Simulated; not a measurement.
Results of a calculation; reference values are marked as such.
Species: Fm4.25+. Configuration: [Hg] 5f(up 5.5, down 5.5) 6p(up 2.75, down 2) (fractional occupations, a model configuration).

Code: a radial shooting solver on a logarithmic mesh with Libxc functionals. Model: scalar-relativistic Kohn-Sham, BLYP, spin-polarised, spherical densities, finite nucleus; Fermi nuclear charge, rms radius 5.89 fm (estimated from 0.836 A^(1/3) + 0.57 fm).

Energy parts (Ry):
total: -69379.2002
kinetic: 84770.3790
electron-nucleus: -178224.9547
Hartree: 25175.5111
exchange-correlation: -1100.1356

Orbitals (lengths in bohr, moments of r in powers of bohr; <r^-3> diverges for s and p1/2):
orbital,occ.,eigenvalue (Ry),<r^-3>
1s up,1,-10482.39,-
1s down,1,-10482.39,-
2s up,1,-2028.573,-
2s down,1,-2028.571,-
2p up,3,-1631.544,68340
2p down,3,-1631.542,68340
3s up,1,-528.1012,-
3s down,1,-528.0997,-
3p up,3,-419.9513,17140
3p down,3,-419.9497,17140
3d up,5,-337.8463,1751
3d down,5,-337.8447,1751
4s up,1,-143.3958,-
4s down,1,-143.3932,-
4p up,3,-108.1900,4708
4p down,3,-108.1872,4708
4d up,5,-76.91254,445.5
4d down,5,-76.90958,445.5
4f up,7,-45.27684,102.8
4f down,7,-45.27402,102.8
5s up,1,-35.66928,-
5s down,1,-35.66366,-
5p up,3,-24.36527,1218
5p down,3,-24.36029,1218
5d up,5,-13.64835,96.95
5d down,5,-13.64106,97.02
6s up,1,-7.88224,-
6s down,1,-7.84587,-
6p up,2.75,-5.15285,202.7
6p down,2,-5.11036,202.9
5f up,5.5,-3.88461,12.33
5f down,5.5,-3.86338,12.41

The highest occupied level is 5f down at -52.564 eV. Summed over all electrons, <r^2> = 43.22 bohr^2, which gives a Langevin (diamagnetic) susceptibility term of -34.2 x 10^-6 cm^3/mol. The electron density at the nucleus is 1.369e+07 e/bohr^3 (large components only). Spin moment in Bohr magnetons: 0.75.

Cost: the calculation behind this needed 0.61 s of wall time on one thread (processor not recorded).
